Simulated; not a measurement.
Values are calculated unless marked as measured or tabulated.
The astatine ion At39+, 46 electrons, occupied as [Kr] 4d10.

Code: a radial shooting solver on a logarithmic mesh with Libxc functionals. Model: non-relativistic Kohn-Sham, LDA (Slater exchange, Perdew-Wang correlation), spin-unpolarised, spherical densities, point nucleus; relativity is left out, which matters for an element this heavy.

Energy parts (Ry):
part                       energy
total                 -40738.8676
kinetic                40730.2437
electron-nucleus      -90951.6498
Hartree                10096.3579
exchange-correlation    -613.8194

Orbitals (lengths in bohr, moments of r in powers of bohr; r(max) is where P^2 peaks):
| orbital | occ. | eigenvalue (Ry) | <r^4> | <r^2> | r(max) |
|---|---|---|---|---|---|
| 1s | 2 | -6374.411 | 4.521e-07 | 0.0004237 | 0.01182 |
| 2s | 2 | -1183.983 | 0.00007181 | 0.006552 | 0.06413 |
| 2p | 6 | -1146.268 | 0.00004472 | 0.004821 | 0.04967 |
| 3s | 2 | -376.7851 | 0.002277 | 0.03933 | 0.1737 |
| 3p | 6 | -359.0039 | 0.001986 | 0.03599 | 0.1631 |
| 3d | 10 | -325.8570 | 0.001285 | 0.02743 | 0.1276 |
| 4s | 2 | -164.2757 | 0.03477 | 0.1584 | 0.3673 |
| 4p | 6 | -156.2678 | 0.03461 | 0.1568 | 0.3627 |
| 4d | 10 | -141.7526 | 0.03280 | 0.1496 | 0.3465 |

The highest occupied level is 4d at -1928.6 eV. Summed over all electrons, <r^2> = 3.365 bohr^2, which gives a Langevin (diamagnetic) susceptibility term of -2.67 x 10^-6 cm^3/mol.

The run behind this took 0.08 s of wall time on one thread (processor not recorded).
